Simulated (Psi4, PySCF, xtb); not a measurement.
Internal rotation in C13H9NO, SMILES c1ccc(-c2nc3ccccc3o2)cc1. Scanned: dihedral O13–C5–C4–C3; all other coordinates were relaxed at GFN2-xTB. Points at φ and −φ are mirror images. Heavy atoms are numbered in the order of the SMILES c1ccc(-c2nc3ccccc3o2)cc1, hydrogens after them in the order of the atoms that carry them; the mirror image has the same energies with the sign of each dihedral reversed.

Computed with: B3LYP-D3(BJ)/def2-SVP // GFN2-xTB (Psi4); GFN1-xTB // GFN2-xTB (xtb); RKS-B3LYP/6-31G* = PySCF 2.14.0 with restricted B3LYP/6-31G*, spherical d, density fitting // GFN2-xTB.

Energies in kJ/mol, each method relative to its own lowest point.

```json
[
 {"φ / °": "-160", "B3LYP-D3(BJ)/def2-SVP": "3.0", "GFN1-xTB": "2.6", "RKS-B3LYP/6-31G*": "2.7"},
 {"φ / °": "-140", "B3LYP-D3(BJ)/def2-SVP": "11.3", "GFN1-xTB": "9.8", "RKS-B3LYP/6-31G*": "10.4"},
 {"φ / °": "-120", "B3LYP-D3(BJ)/def2-SVP": "22.9", "GFN1-xTB": "19.3", "RKS-B3LYP/6-31G*": "21.2"},
 {"φ / °": "-100", "B3LYP-D3(BJ)/def2-SVP": "32.4", "GFN1-xTB": "26.1", "RKS-B3LYP/6-31G*": "30.2"},
 {"φ / °": "-80", "B3LYP-D3(BJ)/def2-SVP": "32.5", "GFN1-xTB": "26.0", "RKS-B3LYP/6-31G*": "30.3"},
 {"φ / °": "-60", "B3LYP-D3(BJ)/def2-SVP": "23.0", "GFN1-xTB": "19.1", "RKS-B3LYP/6-31G*": "21.3"},
 {"φ / °": "-40", "B3LYP-D3(BJ)/def2-SVP": "11.3", "GFN1-xTB": "9.7", "RKS-B3LYP/6-31G*": "10.2"},
 {"φ / °": "-20", "B3LYP-D3(BJ)/def2-SVP": "2.9", "GFN1-xTB": "2.5", "RKS-B3LYP/6-31G*": "2.6"},
 {"φ / °": "0", "B3LYP-D3(BJ)/def2-SVP": "0.0", "GFN1-xTB": "0.0", "RKS-B3LYP/6-31G*": "0.0"},
 {"φ / °": "20", "B3LYP-D3(BJ)/def2-SVP": "2.9", "GFN1-xTB": "2.5", "RKS-B3LYP/6-31G*": "2.6"},
 {"φ / °": "40", "B3LYP-D3(BJ)/def2-SVP": "11.3", "GFN1-xTB": "9.7", "RKS-B3LYP/6-31G*": "10.2"},
 {"φ / °": "60", "B3LYP-D3(BJ)/def2-SVP": "23.0", "GFN1-xTB": "19.1", "RKS-B3LYP/6-31G*": "21.3"},
 {"φ / °": "80", "B3LYP-D3(BJ)/def2-SVP": "32.5", "GFN1-xTB": "26.0", "RKS-B3LYP/6-31G*": "30.3"},
 {"φ / °": "100", "B3LYP-D3(BJ)/def2-SVP": "32.4", "GFN1-xTB": "26.1", "RKS-B3LYP/6-31G*": "30.2"},
 {"φ / °": "120", "B3LYP-D3(BJ)/def2-SVP": "22.9", "GFN1-xTB": "19.3", "RKS-B3LYP/6-31G*": "21.2"},
 {"φ / °": "140", "B3LYP-D3(BJ)/def2-SVP": "11.3", "GFN1-xTB": "9.8", "RKS-B3LYP/6-31G*": "10.4"},
 {"φ / °": "160", "B3LYP-D3(BJ)/def2-SVP": "3.0", "GFN1-xTB": "2.6", "RKS-B3LYP/6-31G*": "2.7"},
 {"φ / °": "180", "B3LYP-D3(BJ)/def2-SVP": "0.0", "GFN1-xTB": "0.0", "RKS-B3LYP/6-31G*": "0.0"}
]
```
